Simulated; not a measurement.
All-electron atom: Sb in [Kr] 4d10 5s2 5p3.

Calculated with a radial shooting solver on a logarithmic mesh with Libxc functionals: Dirac Kohn-Sham, OLYP, spin-unpolarised, spherical densities, finite nucleus; open shells fill j = l - 1/2 first; Fermi nuclear charge, rms radius 4.6802 fm.

Energy parts (eV):
total: -176489.255
kinetic: 186226.995
electron-nucleus: -428551.693
Hartree: 70549.952
exchange-correlation: -4714.510

Orbitals (lengths in bohr, moments of r in powers of bohr; r(90%) holds 90 % of the orbital's charge):
| orbital | occ. | eigenvalue (eV) | <r^4> | r(90%) | small-component weight |
|---|---|---|---|---|---|
| 1s1/2 | 2 | -30280.08 | 3.127e-06 | 0.0511 | 3.51e-02 |
| 2s1/2 | 2 | -4610.159 | 0.0005386 | 0.189 | 7.47e-03 |
| 2p1/2 | 2 | -4313.604 | 0.0003460 | 0.169 | 7.49e-03 |
| 2p3/2 | 4 | -4061.858 | 0.0004094 | 0.177 | 7.14e-03 |
| 3s1/2 | 2 | -904.3567 | 0.02374 | 0.486 | 2.18e-03 |
| 3p1/2 | 2 | -783.1305 | 0.02288 | 0.483 | 2.12e-03 |
| 3p3/2 | 4 | -736.6052 | 0.02609 | 0.498 | 2.03e-03 |
| 3d3/2 | 4 | -522.7473 | 0.02187 | 0.477 | 1.91e-03 |
| 3d5/2 | 6 | -513.0572 | 0.02279 | 0.482 | 1.88e-03 |
| 4s1/2 | 2 | -148.8304 | 0.7407 | 1.14 | 5.99e-04 |
| 4p1/2 | 2 | -107.7936 | 0.9606 | 1.22 | 5.38e-04 |
| 4p3/2 | 4 | -99.1920 | 1.104 | 1.26 | 5.08e-04 |
| 4d3/2 | 4 | -34.2821 | 2.711 | 1.57 | 3.65e-04 |
| 4d5/2 | 6 | -33.0303 | 2.865 | 1.59 | 3.57e-04 |
| 5s1/2 | 2 | -12.4690 | 50.85 | 3.28 | 8.51e-05 |
| 5p1/2 | 2 | -4.9059 | 163.1 | 4.36 | 5.16e-05 |
| 5p3/2 | 1 | -4.3032 | 205.9 | 4.62 | 4.64e-05 |

The highest occupied level is 5p3/2 at -4.303 eV. For comparison, the ionisation energy in NIST's Atomic Spectra Database is 8.608 eV (measured). In exact Kohn-Sham theory the highest level is minus the ionisation energy, but local and semilocal functionals leave it too shallow, through self-interaction and a potential that decays too fast; potentials with the right tail come closer. The density falls to 0.001 e/bohr^3 at r = 4.66 bohr. Summed over all electrons, <r^2> = 61.83 bohr^2, which gives a Langevin (diamagnetic) susceptibility term of -49 x 10^-6 cm^3/mol. The electron density at the nucleus is 2.089e+05 e/bohr^3.

Beside tabulated values, note that spin-unpolarised runs miss the spin-polarisation part of the exchange energy of open shells.

Cost: the calculation behind this took 0.18 s on one thread (processor not recorded).
